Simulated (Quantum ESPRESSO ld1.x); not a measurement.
The numbers below are computed, except where a source is named.
All-electron atom: At II in [Hg] 6p4 (the NIST ground configuration). Code: ld1.x of Quantum ESPRESSO 7.5. Model: Dirac Kohn-Sham, relativistic LDA (MacDonald-Vosko exchange, VWN5 correlation), spin-unpolarised, spherical densities, point nucleus; open shells are shared between the two j in proportion to 2j + 1.

Normalised radial functions P(r) = r R(r) (large component), r in bohr:

r	5s1/2	5p3/2	6s1/2
0.001263	0.1279	0.0031	0.0503
0.001711	0.1549	0.0055	0.0609
0.002319	0.1842	0.0096	0.0724
0.003118	0.2127	0.0162	0.0836
0.004225	0.2376	0.0275	0.0933
0.005726	0.2508	0.0460	0.0985
0.007761	0.2415	0.0749	0.0948
0.01052	0.1959	0.1180	0.0769
0.01425	0.1011	0.1775	0.0396
0.01932	-0.0458	0.2496	-0.0181
0.02618	-0.2217	0.3173	-0.0873
0.03548	-0.3607	0.3429	-0.1417
0.04809	-0.3566	0.2701	-0.1397
0.06518	-0.1228	0.0551	-0.0471
0.08763	0.2687	-0.2505	0.1069
0.1188	0.5415	-0.4716	0.2120
0.161	0.3070	-0.3279	0.1146
0.2181	-0.3826	0.2138	-0.1584
0.2956	-0.7823	0.6759	-0.2976
0.4007	-0.2221	0.4372	-0.0404
0.543	0.8573	-0.4430	0.3701
0.7359	1.3642	-1.1609	0.3800
0.9974	0.9935	-1.1342	-0.1413
1.352	0.3994	-0.6319	-0.7052
1.817	0.0911	-0.2161	-0.8451
2.463	0.0098	-0.0403	-0.5916
3.338	0.0004	-0.0036	-0.2583
4.524	0.0000	-0.0001	-0.0664
6.131	0.0000	0.0000	-0.0088
8.309	0.0000	0.0000	-0.0005

5s1/2: eigenvalue -194.11 eV, 4 radial nodes at r = 0.0177, 0.0720, 0.186, 0.427 bohr, <r> = 0.791 bohr, 90 % of the charge inside 1.12 bohr. 5p3/2: eigenvalue -117.53 eV, 3 radial nodes at r = 0.0690, 0.196, 0.472 bohr, <r> = 0.922 bohr, 90 % of the charge inside 1.32 bohr. 6s1/2: eigenvalue -27.946 eV, 5 radial nodes at r = 0.0177, 0.0718, 0.185, 0.412, 0.933 bohr, <r> = 1.92 bohr, 90 % of the charge inside 2.77 bohr.

Run time: the calculation behind this took 1.3 s of wall time on one thread (processor not recorded).
